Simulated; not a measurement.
`CSBCl` + H₂O → `CSBO` + HCl at 700 K and 1 bar (formal hydrolysis of a B–Cl bond).

Calculated with an electronic-structure code (gas phase, PBE0-D4/def2-TZVP geometries, no zero-point term in ΔE). CCSD(T)/CBS is the MP2 limit (def2-TZVPP, def2-QZVPP) plus CCSD(T) − MP2 in def2-TZVPP, frozen cores. This one scheme is used for every species. One conformer a species, not always the lowest.

```
species  CCSD(T)/CBS energy (Eh)  H − E (kJ/mol)  S (J/(mol·K))
`CSBCl`               -922.86962           199.6          411.0
    H₂O                -76.37941            80.5          218.4
 `CSBO`               -538.87828           239.0          411.6
    HCl               -460.38127            38.4          211.8
```

H − E and S are ideal-gas, rigid-rotor, harmonic terms from PBE0-D4/def2-TZVP, for one conformer and one mirror image of each species. 1 Eh = 2625.50 kJ/mol, R = 8.31446 J/(mol·K).

**Question.** By hand: ΔE, ΔH, ΔS and ΔG.

**Answer.** ΔE = (-538.87828) + (-460.38127) − (-922.86962) − (-76.37941) = -0.01052 Eh = -27.6 kJ/mol. Δ(H − E) = 239.0 + 38.4 − 199.6 − 80.5 = -2.7, so ΔH = -30.3 kJ/mol. ΔS = 411.6 + 211.8 − 411.0 − 218.4 = -6.0 J/(mol·K). ΔG = -30.3 − 700 × (-6.0)/1000 = -26.1 kJ/mol.

**Question.** By hand: the equilibrium constant, and the temperature at which ΔG would vanish if ΔH and ΔS stayed fixed.

**Answer.** log₁₀ K = −ΔG/(RT ln 10) = 1.9. ΔG = 0 at ΔH/ΔS = 5050 K, far beyond where these terms or the molecules hold.

The number of gas molecules stays the same, so ΔS is small and ΔH decides. A doubt of 5 kJ/mol in ΔE shifts log₁₀ K by 0.4 here. Other conformers and mirror images would add mixing entropy, several J/(mol·K) or more a flexible species. Modes under 60 cm⁻¹, often nearly free rotors, make the harmonic entropy too high. These are equilibria of isolated gas molecules and say nothing of rates. Largest T1 diagnostic: 0.013 (customary marks: 0.02 for closed shells, 0.045 for open ones).

Wall-clock times of runs on species here (2 to 9 atoms): CCSD(T)/def2-QZVPP single point (2 runs), 0.95 to 1.4 s each; PBE0-D4/def2-TZVPP single point (4 runs), 0.2 to 3.7 s each; PBE0-D4/def2-TZVP relaxation (4 runs), 0.65 to 72 s each; CCSD(T)/def2-TZVPP single point (4 runs), 0.25 s to 1.8 min each; MP2/def2-QZVPP single point (2 runs), 16 to 52 s each; PBE0-D4/def2-TZVP vibrational analysis (4 runs), 0.8 s to 2 min each. They ran on 2 threads of Arm Neoverse V2 (where recorded). Some hosts were shared, so the times are rough. The program was a development build.
